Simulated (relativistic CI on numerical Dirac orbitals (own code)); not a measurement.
One change at a time: Bk38+

Base calculation: Dirac-Coulomb-Breit CI, separate exchange-only KLI orbitals for each configuration, a model potential for QED, unscaled Slater integrals.

Configuration list (outside the closed core [Ar] 3d10): 4s²4p⁶4d¹⁰4f¹³, 4s²4p⁶4d¹⁰4f¹²5s, 4s²4p⁶4d⁹4f¹⁴, 4s²4p⁶4d¹⁰4f¹¹5s², 4s²4p⁶4d¹⁰4f¹²5p, 4s²4p⁶4d¹⁰4f¹¹5s5p, 4s²4p⁵4d¹⁰4f¹⁴, 4s²4p⁶4d¹⁰4f¹²5d, 4s²4p⁶4d¹⁰4f¹¹5p², 4s²4p⁶4d¹⁰4f¹¹5s5d, 4s²4p⁶4d⁹4f¹²5s², 4s4p⁶4d¹⁰4f¹⁴, 4s²4p⁶4d⁸4f¹⁴5s, 4s²4p⁶4d⁹4f¹³5p, 4s²4p⁶4d¹⁰4f¹²6s, 4s²4p⁶4d¹⁰4f¹²5g. Levels of other configurations are missing.

Variants: (1) one mean potential for all configurations. Shifts of the energy above 4s²4p⁶4d¹⁰4f¹³ ²F°7/2, in cm⁻¹, for the lowest level and the first level of each name with at least 55 % of one term (blank where a level changes its place among those of its configuration and J or its character, or is not in the variant):

```tsv
Level	Base	Δ(1)
4s²4p⁶4d¹⁰4f¹³ ²F°7/2	0	0
4s²4p⁶4d¹⁰4f¹³ ²F°5/2	129910	-324
4s²4p⁶4d¹⁰4f¹²5s ⁴H13/2	1906277	+1101
4s²4p⁶4d¹⁰4f¹²5s ²H11/2	1920147	+1236
4s²4p⁶4d¹⁰4f¹²5s ⁴F9/2	1922782	+998
4s²4p⁶4d¹⁰4f¹²5s ⁴H9/2	2036668	+1905
4s²4p⁶4d¹⁰4f¹²5s ⁴H11/2	2037144	+1935
4s²4p⁶4d¹⁰4f¹²5s ⁴F7/2	2050525	+1776
4s²4p⁶4d¹⁰4f¹²5s ⁴F5/2	2059911	+1802
4s²4p⁶4d¹⁰4f¹²5s ⁴P5/2	2102253	+1595
4s²4p⁶4d¹⁰4f¹²5s ²I13/2	2117055	+1480
4s²4p⁶4d¹⁰4f¹²5s ²I11/2	2117802	+1499
4s²4p⁶4d¹⁰4f¹²5s ⁴P3/2	2131926	+1401
4s²4p⁶4d¹⁰4f¹²5s ²P1/2	2142117	+1467
```

At this charge energies of transitions that change n are usually good to better than 1 %, and those within a shell (Δn = 0) to a few per cent.

Ionisation energy from the two ground configurations alone: base 1731.01 eV. The NIST ASD value (theoretical) is 1630 eV. The gap of more than 2 % comes from missing correlation, or from a tabulated value that is itself an estimate.

LS names give the leading component of a level, which can be under half, so a name can repeat, a term be missing and a line seem to break the LS rules.

Timing: of two timed runs behind this, the shorter took 1.7 s of wall time and the longer 2.1 s, on one thread (processor not recorded).
